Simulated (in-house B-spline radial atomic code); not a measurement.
Ionisation energies along the 67-electron series, configuration [Kr] 4d10 4f14 5s2 5p5, as differences of self-consistent energies. Dirac energy differences include first-order Breit, QED and recoil terms. NIST's values go from ground level to ground level; the uncertainty of those that are theory runs from under 0.1 % in few-electron ions to several per cent in heavy many-electron ones. Computed with an all-electron radial atomic-structure program (B-spline basis): Dirac-Hartree-Fock, average of the configuration, finite nuclei.

For ions that NIST doesn't list, the configuration is carried over from the isoelectronic series.

```
  ion     configuration after  ionisation energy (eV)  IE/(q+1)² (eV)  Breit and QED recoil part (eV)
Ds43+  [Kr] 4d10 4f14 5s2 5p4                  1829.2         0.94486                         -2.9567
Rg44+  [Kr] 4d10 4f14 5s2 5p4                       ?               ?                               ?
Cn45+  [Kr] 4d10 4f14 5s2 5p4                  1975.2         0.93345                          -3.289
Fl47+  [Kr] 4d10 4f14 5s2 5p4                  2127.2         0.92329                          -3.649
Mc48+  [Kr] 4d10 4f14 5s2 5p4                  2205.6         0.91864                         -3.8399
Lv49+  [Kr] 4d10 4f14 5s2 5p4                       ?               ?                               ?
Ts50+  [Kr] 4d10 4f14 5s2 5p4                  2367.3         0.91014                         -4.2443
Og51+  [Kr] 4d10 4f14 5s2 5p4                  2450.6         0.90628                         -4.4581
```

(1) Fill in the row of Rg44+.

(2) Fill in the row of Lv49+.

Results:

(1) ionisation energy (eV): 1901.5; IE/(q+1)² (eV): 0.93899; Breit and QED recoil part (eV): -3.1195.

(2) ionisation energy (eV): 2285.7; IE/(q+1)² (eV): 0.91426; Breit and QED recoil part (eV): -4.0383.

Cost: 16 timed runs behind this took 0.66 to 2 s of wall time each (median 1.1 s), on one thread (processor not recorded).
